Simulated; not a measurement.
Computed with an electronic-structure code on PBE0-D4/def2-TZVP structures; ΔE is electronic, products minus reactants. CBS: MP2 limit from def2 TZ/QZ plus the TZ coupled-cluster correction, frozen cores. This one scheme is used for every species. DFT in def2-TZVPP. One conformer a species, not always the lowest.

`FBN[SiH3]` + `N=C(N)O` → `N/C(O)=N\[SiH3]` + `NBF`  (ligand exchange at the Si–N bond)

```
             level  ΔE (eV)
         r2SCAN-D4    -0.30
              PBE0    -0.30
     HF/def2-TZVPP    -0.24
SCS-MP2/def2-TZVPP    -0.24
   CCSD/def2-TZVPP    -0.23
CCSD(T)/def2-TZVPP    -0.23
     HF/def2-QZVPP    -0.24
      HF/CBS(def2)    -0.24
```

**Question.** What does CCSD(T)/CBS give? (An estimate is asked.)

**Answer.** The calculation gave: -0.24 eV. The listed levels differ from it by -0.06, -0.06, 0.00, 0.00, 0.01, 0.01, 0.00, 0.00 eV.

Largest T1 diagnostic among the species: 0.013.

CCSD(T)/CBS has its own doubt, a few kJ/mol and more with outer-core shells, so smaller differences from it don't rank the levels.

Wall-clock times of runs on species here (6 to 11 atoms): PBE0-D4/def2-TZVPP single point (4 runs), 0.45 to 2.6 s each on 2 to 4 threads; CCSD(T)/def2-QZVPP single point, 2.8 min on 2 threads. They ran on various Arm Neoverse and Intel Xeon processors (where recorded). Some hosts were shared with other jobs. The program was a development build.
